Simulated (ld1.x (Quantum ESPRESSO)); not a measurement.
## Pseudopotential generation for Ra: TM, PBE, scalar-relativistic.

* Element: Ra
* Generator: ld1.x (Quantum ESPRESSO) 7.5
* Type: norm-conserving Troullier–Martins (Kleinman–Bylander form)
* Functional: PBE
* Relativity: scalar-relativistic
* Frozen core: [Xe] 4f14 5d10
* Valence charge: 10
* Reference configuration: 6s2 6p6 6d0 7s1 7p0 (charge +1)
* Partial waves: 6s (bound): rc 1.65 bohr; 6p (bound): rc 3.72 bohr; 6d (bound, empty): rc 4.20 bohr
* Local potential: all-electron potential smoothed inside 4.05 bohr (lloc = -2)
* Core correction: Bessel-smoothed model core inside 1.00 bohr

Occupied shells without a wave of their own: 7s. They enter only through the test configuration that unscreens the potential, and ld1.x also counts them in the model core charge.

* Cutoffs needed: 40 Ry and 70 Ry (the cutoffs (Ry, on a coarse ladder) from which the occupation-weighted sum of valence levels, in a spherical-Bessel basis at the reference potential, stays within 10 and 1 mRy of its value at 400 Ry)
* Ghost test: no extra level below or beside the all-electron valence levels (s, p, d, f tested) (spherical-Bessel basis up to 400 Ry, 20 bohr box)
* Largest excitation error: -1228 meV (all-electron minus pseudo) for 6s2 6p5 6d0 7s2 7p0, out of 7 test configurations

The potential misses its own reference levels by up to 0.9 eV. ld1.x takes every shell without a wave as core, so the model core holds the 7s electrons as well and exchange and correlation see them twice. This cancels in the reference configuration, but the file is broken for other ones, and its errors say nothing about a proper core correction.

Timing: the calculation behind this needed 2.7 s (wall time) on one thread (processor not recorded).
